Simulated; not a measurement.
All-electron atom: Sr V in [Ar] 3d10 4s2 4p4. Calculated with a radial shooting solver on a logarithmic mesh with Libxc functionals: Dirac Kohn-Sham, LDA (Slater exchange, Perdew-Wang correlation), spin-unpolarised, spherical densities, finite nucleus; open shells are shared between the two j in proportion to 2j + 1; Fermi nuclear charge, rms radius 4.224 fm.

Radial electron density D(r) = 4 pi r^2 rho(r):

```
   r/bohr * D(r) (the largest magnitude, 57.3, reaches the edge; | marks zero)
 0.005056 |        *
 0.006584 |             *
 0.008642 |                   *
  0.01125 |                          *
  0.01477 |                                  *
  0.01939 |                                         *
  0.02525 |                                             *
  0.03314 |                                            *
  0.04315 |                                        *
  0.05664 |                                     *
  0.07375 |                                         *
   0.0968 |                                                  *
    0.126 |                                                      *
   0.1654 |                                              *
   0.2172 |                                 *
   0.2828 |                                *
   0.3712 |                                      *
   0.4833 |                                  *
   0.6344 |                    *
    0.826 |         *
    1.084 |      *
    1.412 |    *
    1.853 | *
    2.432 |*
    3.167 *
    4.157 *
```

D(r) has 3 maxima, at r = 0.0276, 0.122, 0.396 bohr, and minima at 0.0566, 0.253 bohr, inside which lie 2.08, 11.04 electrons.

Run time: the calculation behind this took 0.13 s of wall time on one thread (processor not recorded).
